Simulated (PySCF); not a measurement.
Molecule: `CC(C)[O][Ti]([Cl])([Cl])[Cl]`, C₃H₇Cl₃OTi.

Cartesian coordinates in Å; atom numbers follow the order of the lines, from 1:
```xyz
15

C    -0.7352   -1.6305    0.1819
C    -0.5911   -0.3298   -0.5822
C    -1.4722    0.7911   -0.0672
O     0.7612    0.0837   -0.5068
Ti    2.1605    0.8373    0.1165
Cl    2.1569    0.4951    2.2754
Cl    3.9148   -0.0559   -0.8231
Cl    2.0053    2.9789   -0.2868
H    -0.0716   -2.4006   -0.2366
H    -0.4699   -1.4783    1.2391
H    -1.7715   -1.9941    0.1264
H    -0.7931   -0.5000   -1.6546
H    -1.2788    1.7199   -0.6228
H    -2.5337    0.5279   -0.1822
H    -1.2693    0.9744    0.9994
```

Geometry PBE0-D3(BJ)/def2-SVP throughout; GIAO in PySCF 2.14.0 with density-fitted response routines, gas phase, one conformer, non-relativistic; equivalent atoms averaged; basis pcSseg-1.

Q: How do the absolute shieldings σ depend on the functional? (ppm; last column core-seconds on 1 thread of an Arm Neoverse V1, shared host; the GGAs took longer than the global hybrids here, which isn't the general rule, and the cause wasn't traced)

A: 
```csv
functional,kind,C2,C1/C3,O4,Ti5,Cl6/Cl7/Cl8,H12,H9/H10/H11/H13/H14/H15,core-s
HF,Hartree–Fock,110.6,165.5,-131.0,-132.8,378.1,28.06,30.17,39
BLYP,GGA,78.3,148.1,-163.6,-723.2,148.2,26.75,29.73,63
B97-D,GGA,83.8,152.4,-159.5,-753.6,155.9,26.77,29.76,60
B3LYP,global hybrid,84.4,152.3,-173.0,-677.9,159.8,27.00,29.77,51
PBE0,global hybrid,91.2,157.9,-165.1,-623.2,197.4,26.92,29.67,46
BHandHLYP,global hybrid,93.5,157.5,-173.3,-532.2,208.8,27.38,29.86,56
CAM-B3LYP,range-separated hybrid,90.0,156.0,-165.0,-636.0,189.9,27.09,29.73,78
wB97X-D,range-separated hybrid,93.4,157.9,-160.3,-621.2,215.4,27.18,29.79,58
LC-wPBE,range-separated hybrid,99.2,163.0,-142.6,-591.8,254.7,27.24,29.76,86
```

Q: Which nucleus moves most, in ppm?

A: Ti5 (Ti bonded to 3 Cl, O): from -753.6 ppm with B97-D to -132.8 ppm with HF. The smallest spread is 0.51 ppm, at H9/H10/H11/H13/H14/H15. Proton shifts span only some 12 ppm, so a few tenths of a ppm matter as much there as several ppm in carbon.
